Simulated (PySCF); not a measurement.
Input for PySCF:
```python
from pyscf import gto, scf, ci

mol = gto.Mole()
mol.atom = '''
    Si   -0.000000    0.000000    0.000000
    Cl    1.154087    1.151220    1.183261
    Cl   -1.188553   -1.157440    1.142368
    Cl    1.171487   -1.168380   -1.148842
    Cl   -1.137021    1.174600   -1.176787
'''
mol.basis = 'sto-3g'
mol.charge = 0
mol.spin = 0
mol.verbose = 4
mol.build()

mf = scf.RHF(mol)
mf.kernel()

myci = ci.CISD(mf)
myci.kernel()
print('E(CISD) = %.10f' % myci.e_tot)
```

### Question
Predict the nuclear repulsion energy from CISD/STO-3G (PySCF).

### Answer
529.0648 Eh

### Question
Predict the total energy from CISD/STO-3G.

### Answer
-2104.1845 Eh

### Question
What SCF-reference HOMO energy does CISD/STO-3G give?

### Answer
-12.12 eV

### Question
Estimate the SCF-reference Mulliken (on the basis functions themselves) charges in atom order that CISD/STO-3G returns for this input.

### Answer
Si1 1.14, Cl2 -0.28, Cl3 -0.28, Cl4 -0.28, Cl5 -0.28
